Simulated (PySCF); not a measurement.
Values are calculated unless marked as measured or tabulated.
# C3H9O2Si

The system: C3H9O2Si, a small molecule (built as: C site whose three back bonds go to OSiH3, CH3, OH; end group CH2); neutral, doublet. The structure, one conformer, was relaxed in the gas phase by PBE0-D3(BJ)/def2-SVP. No frequency run checks that it is a minimum.

SMILES: [CH2]C(C)(O)O[SiH3]

Coordinates in Å:
```
C1     -0.433    0.365   -0.019
O2      0.855    0.058   -0.501
Si3     1.859   -1.025    0.293
C4     -1.450   -0.577   -0.651
O5     -0.497    0.136    1.372
C6     -0.711    1.798   -0.335
H7      1.196   -2.339    0.549
H8      2.383   -0.479    1.580
H9      3.000   -1.218   -0.644
H10    -1.397   -0.506   -1.745
H11    -2.466   -0.329   -0.313
H12    -1.223   -1.610   -0.345
H13    -0.070    0.883    1.810
H14    -1.627    2.259    0.040
H15    -0.086    2.322   -1.059
```

EPR values by unrestricted B3LYP, IGLO-III on C O Si, pcH-1 on H.

Predict g and the largest hyperfine couplings. Where does the spin sit?

g = 2.0021, 2.0023, 2.0027. The spin sits on C6 (110 %, bonded to 1 C + 2 H) by Mulliken populations.
```json
{"atom": "C6", "isotope": "13C", "isotropic (MHz)": "90.5", "dipolar, principal values (MHz)": "-79.0, -78.4, 157.4"}
{"atom": "H15", "isotope": "1H", "isotropic (MHz)": "-64.8", "dipolar, principal values (MHz)": "-38.2, -0.4, 38.7"}
{"atom": "H14", "isotope": "1H", "isotropic (MHz)": "-61.3", "dipolar, principal values (MHz)": "-38.0, -0.7, 38.7"}
{"atom": "C4", "isotope": "13C", "isotropic (MHz)": "37.5", "dipolar, principal values (MHz)": "-3.6, -3.4, 7.0"}
{"atom": "H12", "isotope": "1H", "isotropic (MHz)": "32.5", "dipolar, principal values (MHz)": "-2.7, -1.3, 4.0"}
{"atom": "C1", "isotope": "13C", "isotropic (MHz)": "-30.5", "dipolar, principal values (MHz)": "-1.7, -1.3, 2.9"}
```

How do the isotropic couplings move with BHandHLYP?

C6 90.5 to 117.0 MHz, H15 -64.8 to -77.1 MHz, H14 -61.3 to -72.6 MHz, C4 37.5 to 38.9 MHz.

Run times: of two timed runs behind this (inputs of 15 atoms), the shorter took 95 s of wall time and the longer 1.7 min, on one thread of Arm Neoverse V1. The hosts were shared with other jobs, which can slow a run.
